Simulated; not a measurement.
Valence configurations of the dubnium ion Db3+ (all share [Rn]). Calculated with a radial shooting solver on a logarithmic mesh with Libxc functionals: Dirac Kohn-Sham, PBE, spin-unpolarised, spherical densities, finite nucleus; open shells fill j = l - 1/2 first; Fermi nuclear charge, rms radius 5.96 fm (estimated from 0.836 A^(1/3) + 0.57 fm). Energies are relative to 5f14 6d2; eigenvalues in eV.

[
 {"valence": "5f14 6d2", "E (eV)": "0.000", "e(5f5/2)": "-51.500", "e(5f7/2)": "-48.159", "e(6d3/2)": "-27.994", "e(7p1/2)": "-", "e(7s1/2)": "-"},
 {"valence": "5f14 7s2", "E (eV)": "0.528", "e(5f5/2)": "-56.233", "e(5f7/2)": "-52.876", "e(6d3/2)": "-", "e(7p1/2)": "-", "e(7s1/2)": "-30.356"},
 {"valence": "5f14 6d1 7p1", "E (eV)": "6.574", "e(5f5/2)": "-54.858", "e(5f7/2)": "-51.507", "e(6d3/2)": "-30.313", "e(7p1/2)": "-23.276", "e(7s1/2)": "-"},
 {"valence": "5f13 6d3", "E (eV)": "22.041", "e(5f5/2)": "-57.035", "e(5f7/2)": "-53.576", "e(6d3/2)": "-29.638", "e(7p1/2)": "-", "e(7s1/2)": "-"},
 {"valence": "5f13 6d2 7s1", "E (eV)": "22.860", "e(5f5/2)": "-59.442", "e(5f7/2)": "-55.977", "e(6d3/2)": "-31.228", "e(7p1/2)": "-", "e(7s1/2)": "-30.148"},
 {"valence": "5f13 6d2 7p1", "E (eV)": "29.651", "e(5f5/2)": "-60.454", "e(5f7/2)": "-56.986", "e(6d3/2)": "-32.008", "e(7p1/2)": "-23.907", "e(7s1/2)": "-"},
 {"valence": "5f12.5 6d3.5", "E (eV)": "34.492", "e(5f5/2)": "-59.824", "e(5f7/2)": "-56.307", "e(6d3/2)": "-30.439", "e(7p1/2)": "-", "e(7s1/2)": "-"},
 {"valence": "5f12 6d4", "E (eV)": "47.915", "e(5f5/2)": "-62.628", "e(5f7/2)": "-59.052", "e(6d3/2)": "-31.226", "e(7p1/2)": "-", "e(7s1/2)": "-"},
 {"valence": "5f12 6d2 7s2", "E (eV)": "51.763", "e(5f5/2)": "-67.667", "e(5f7/2)": "-64.076", "e(6d3/2)": "-34.541", "e(7p1/2)": "-", "e(7s1/2)": "-32.047"},
 {"valence": "5f12 6d2 7p2", "E (eV)": "66.258", "e(5f5/2)": "-69.627", "e(5f7/2)": "-66.033", "e(6d3/2)": "-36.051", "e(7p1/2)": "-25.846", "e(7s1/2)": "-"}
]

NIST lists [Rn] 5f14 6d2 as the ground configuration; this level of theory agrees among the configurations tried. The energies are those of spherical spin-averaged densities, not of single terms.

Time and hardware: 10 timed runs behind this needed 0.22 to 0.23 s of wall time each (median 0.22 s), on one thread (processor not recorded).
